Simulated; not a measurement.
These are the eigenvalues of the occupied orbitals of an atom or ion with whole-number occupations (hartree). Calculated with a radial shooting solver on a logarithmic mesh with Libxc functionals: scalar-relativistic Kohn-Sham, PBE, spin-unpolarised, spherical densities, point nucleus.

orbital  eigenvalue
1s        -6015.986
2s        -1511.512
2p        -1290.943

Which element is it, and in what charge state? The configuration may be excited.

Answer. Z = 102, nobelium, charge +96: No96+ in [He] 2s2 2p2. The list shows which subshells hold electrons but not how many an open one holds; the 1s level, -6016 hartree, gives Z - s = 109.7 by -(Z - s)^2/2, which with screening and relativity narrows Z to a few neighbours, and the depths of the outer levels then fix element, charge and occupations together.

The run behind this took 0.07 s on one thread of Arm Neoverse N1. The host was shared with other jobs.
